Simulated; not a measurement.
Results at the PBE0-D4/def2-TZVP geometry: HOMO–LUMO gap (ωB97M-V/def2-TZVPP) 11.01 eV; size of the dipole moment (ωB97M-V/def2-TZVPP) 1.05 D; HOMO energy (ωB97M-V/def2-TZVPP) -9.93 eV.

Each molecule was computed in one conformer, which needn't be the lowest.

Question: Which molecule gave them?
A. `[NH2][AlH][CH2][SiH2]Cl`
B. `C[SiH](N)[AlH][Cl]`
C. `C[N]1B[SiH2][AlH]1`
D. `N/C=N/BF`

Answer: A. The others give `N/C=N/BF`: 11.23, 5.23, -9.73; `C[SiH](N)[AlH][Cl]`: 9.05, 2.63, -9.12; `C[N]1B[SiH2][AlH]1`: 8.59, 1.79, -8.42.

Wall times of runs on species here: PBE0-D4/def2-TZVP vibrational analysis (2 runs), 2.6 to 3 min each. They ran on 2 to 4 threads of Arm Neoverse V1. Shared hosts; development build.
